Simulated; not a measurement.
A nudged elastic band was laid between two geometries of Cl₂FH₄NOZr (10 atoms, charge 0, multiplicity 1).

Level of theory: RKS B3LYP-D4/def2-SVP.

```
movable images  : 7
climbing image  : yes
spring          : 5.0 eV/Å²
optimiser       : quadratic models (default)
start path      : through a guess of the saddle point
force threshold : 0.03 eV/Å
iteration limit : 60
end points      : relaxed
```

Image 0:

```xyz
10
Properties=species:S:1:pos:R:3
Zr 0.101 0.123 0.556
N -0.372 -0.606 2.366
H -1.281 -0.506 2.818
H 0.218 -1.228 2.918
F 1.991 -0.301 0.601
Cl -1.631 1.837 0.406
Cl -0.622 -1.361 -1.159
O 1.247 2.126 0.548
H 2.185 2.205 0.777
H 0.781 2.967 0.670
```

Image 8:

```xyz
10
Properties=species:S:1:pos:R:3
Zr 0.318 0.506 0.039
N -0.293 0.203 2.401
H -1.255 0.487 2.598
H -0.187 -0.765 2.709
F 0.842 0.779 -1.781
Cl -1.871 1.488 -0.056
Cl 0.576 -1.879 0.142
O 1.706 1.566 0.880
H 2.459 2.093 0.589
H 0.323 0.779 2.979
```

Problem. What changes between the two ends?

Solution. Bonds broken: O8–H10. Bonds formed: N2–H10.

Problem. What energy profile does the band end with?

Solution. The run converged. The highest image is number 4 of 0 to 8, 0.33 eV above the first end and 1.35 eV above the last; the last end lies 1.02 eV below the first. A vibrational analysis at the climbing image gives one clearly imaginary mode, 734i cm⁻¹: a first-order saddle point. The orbitals stay closed-shell, which can raise the energy where a bond breaks towards radicals; this wasn't checked here.

```tsv
image	path coordinate (Å)	energy (eV)	O8–H10 (Å)	N2–H10 (Å)
0	0.00	0.00	0.97	4.12
1	1.04	0.02	0.97	3.71
2	2.08	0.09	0.97	3.11
3	3.12	0.14	0.97	2.28
4	4.17	0.33	1.11	1.44
5	4.98	-0.59	1.85	1.03
6	5.80	-0.84	2.23	1.02
7	6.62	-0.98	2.51	1.02
8	7.44	-1.02	2.63	1.02
```

Problem. What is the geometry of the highest image?

Solution. 
```xyz
10
Properties=species:S:1:pos:R:3
Zr 0.147 0.373 0.083
N -0.178 0.038 2.226
H -1.130 0.157 2.581
H 0.174 -0.829 2.637
F 1.848 0.252 -0.777
Cl -1.436 1.829 -0.890
Cl -0.635 -1.803 -0.481
O 1.124 1.850 1.418
H 2.016 2.209 1.505
H 0.689 1.182 2.198
```

Problem. What are the harmonic wavenumbers there?

Solution. 734i, 49, 102, 117, 133, 141, 180, 247, 296, 360, 395, 405, 542, 581, 640, 673, 719, 831, 1352, 1529, 1973, 3484, 3563, 3857 cm⁻¹.

Time of the run: 5.5 min on 4 threads of Arm Neoverse V1, on a shared host, peak memory 0.36 GiB.
